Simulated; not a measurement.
A set of 12 reactions (group exchange), with CCSD(T)/CBS values in kJ/mol:

```
                                                                               reaction      ΔE
                                           `NCCO` + `C[SiH2]C` → `C[SiH](C)CO` + CH₃NH₂     1.3
                  `O=C[SiH2][SiH3]` + `FC1(Br)C=C1` → `FC1([SiH3])C=C1` + `O=C[SiH2]Br`  -135.0
                                          `O/C=N/CF` + `OC(O)F` → `OC(O)(F)CF` + `N=CO`   -26.2
  `[NH]=[Ta]([NH2])([Cl])[Cl]` + `ClC1=NCC1` → `[NH]=[Ta]([Cl])([Cl])[Cl]` + `NC1=NCC1`   -84.3
                                           `CC[NH][SbH2]` + CH₄ → `[CH3][SbH2]` + `CCN`    15.0
                          `N[SiH2]N[SiH2]O` + `C[SiH3]` → `C[SiH2][SiH2]O` + `N[SiH2]N`    89.0
                                          `C=[CH][InH2]` + `BC` → `C[BH][InH2]` + `C=C`    -2.5
                                                   `CSC(C)N` + `BC` → `BCC(C)N` + CH₃SH    13.0
                        `C=C[Si](N)(O)[SiH3]` + SiH₄ → `N[Si](O)([SiH3])[SiH3]` + `C=C`    17.9
                                                `CSC(O)S` + SiH₄ → `CSC([SiH3])S` + H₂O   -77.7
`C[O][Ge]([F])([Cl])[SeH]` + `Fc1ccc[nH]1` → `C[O][Ge]([F])([F])[SeH]` + `Clc1ccc[nH]1`   -19.5
                                            `NC(N)(N)F` + SiH₄ → `NC(N)(N)[SiH3]` + H–F    18.4
```

Program: an electronic-structure code. Geometries: PBE0-D4/def2-TZVP. ΔE: electronic, gas phase. CCSD(T)/CBS is the MP2 limit (def2-TZVPP, def2-QZVPP) plus CCSD(T) − MP2 in def2-TZVPP, frozen cores. This one scheme is used for every species. Functionals use def2-TZVPP. B3LYP here is the variant with VWN-RPA as its local correlation; programs differ in this. Elements past krypton have def2 core potentials. For Br, Ge, In, Sb, Se, Ta outer-core shells are correlated without core-valence functions, which leaves a few kJ/mol of doubt a bond. Scalar relativity is left out up to krypton. Each species was taken in one conformer, which may not be the lowest.

(1) Give the mean, mean absolute and largest difference (level minus CCSD(T)/CBS, kJ/mol) for: PBE-D4, r2SCAN-D4, PBE0-D4, B3LYP-D4, ωB97X-V, ωB97M-V, B2PLYP, r2SCAN, PBE0, HF/def2-TZVPP, MP2/def2-TZVPP, SCS-MP2/def2-TZVPP, MP2/def2-QZVPP, SCS-MP2/def2-QZVPP. (Estimate.)

The largest T1 diagnostic in the set is 0.018, for `[NH]=[Ta]([NH2])([Cl])[Cl]` (customary mark 0.02).

CCSD(T)/CBS is a level of theory with its own doubt, and the functionals carry their triple-zeta basis error, so these figures describe this set and don't rank the functionals.

## Answers

(1) Computed: 
| level | mean | mean absolute | largest |
| --- | --- | --- | --- |
| PBE-D4 | 1.2 | 10.0 | 26.2 |
| r2SCAN-D4 | 3.0 | 7.4 | 18.4 |
| PBE0-D4 | 0.8 | 8.3 | 17.6 |
| B3LYP-D4 | 3.4 | 6.1 | 12.9 |
| ωB97X-V | 3.7 | 5.6 | 22.0 |
| ωB97M-V | 2.9 | 4.3 | 16.5 |
| B2PLYP | 3.6 | 4.6 | 17.7 |
| r2SCAN | 3.2 | 7.7 | 20.6 |
| PBE0 | 1.4 | 9.6 | 17.3 |
| HF/def2-TZVPP | 7.0 | 14.7 | 49.4 |
| MP2/def2-TZVPP | 1.2 | 4.4 | 9.3 |
| SCS-MP2/def2-TZVPP | 3.1 | 5.1 | 9.4 |
| MP2/def2-QZVPP | -0.4 | 5.6 | -10.0 |
| SCS-MP2/def2-QZVPP | 1.5 | 4.4 | 8.5 |

Wall times of runs on species here (2 to 15 atoms): PBE-D4/def2-TZVPP single point (44 runs), 0.2 to 7.5 s each on 2 to 4 threads, plus one NVIDIA H100 GPU for 4 of the runs; r2SCAN-D4/def2-TZVPP single point (44 runs), 0.45 to 9.1 s each on 2 to 4 threads, plus one NVIDIA H100 GPU for 4 of the runs; B97M-V/def2-TZVPP single point (30 runs), 0.45 to 18 s each on 2 to 4 threads; CCSD(T)/def2-QZVPP single point (10 runs), 0.75 s to 9.2 min each on 2 to 4 threads, plus one NVIDIA H100 GPU for 4 of the runs; PBE0-D4/def2-TZVP relaxation (44 runs), 0.76 s to 1.7 min each on 2 to 4 threads, plus one NVIDIA H100 GPU for 4 of the runs; PBE0-D4/def2-TZVP vibrational analysis (30 runs), 0.8 s to 4.9 min each on 2 to 4 threads. They ran on various AMD EPYC, Arm Neoverse and Intel Xeon processors (where recorded). Some hosts and some GPUs were shared, and the program was a development build.
